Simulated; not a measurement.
Reaction (ligand exchange at the Si–C bond): `F[C@@H]([SiH3])[C@@H](F)Cl` + `CN[SiH2]O` → `CN([SiH3])[SiH2]O` + `FCC(F)Cl`

Isolated molecules relaxed with PBE0-D4/def2-TZVP; ΔE leaves out vibrations. CBS: MP2 limit from def2 TZ/QZ plus the TZ coupled-cluster correction, frozen cores. Functionals use def2-TZVPP. Each species was taken in one conformer, which may not be the lowest.

```csv
level,ΔE (kJ/mol)
r2SCAN-D4,-76.2
r2SCAN,-75.6
```

Q: What does CCSD(T)/CBS give? (An estimate is asked.)

A: The calculation gave: -81.1 kJ/mol. The listed levels differ from it by 4.9, 5.5 kJ/mol.

Largest T1 diagnostic among the species: 0.012.

From PBE to PBE0 (25 % exact exchange), in def2-TZVPP and without D4, ΔE moves by −5.9 kJ/mol. The D4 term adds −3.9 kJ/mol with B3LYP and −2.1 kJ/mol with PBE0; it sums over pairs of atoms, weighted by their polarisabilities, and B3LYP, whose exchange is more repulsive, gets the larger term.

B3LYP here is the variant with VWN-RPA as its local correlation; programs differ in this.

CCSD(T)/CBS has its own doubt, a few kJ/mol and more with outer-core shells, so smaller differences from it don't rank the levels.

Wall-clock times of runs on species here: CCSD(T)/def2-TZVPP single point (4 runs), 11 s to 5.8 min each. They ran on 2 to 4 threads of various AMD EPYC and Arm Neoverse processors (where recorded), plus one NVIDIA H100 GPU for one of the runs. Some shared hosts and GPUs; development build.
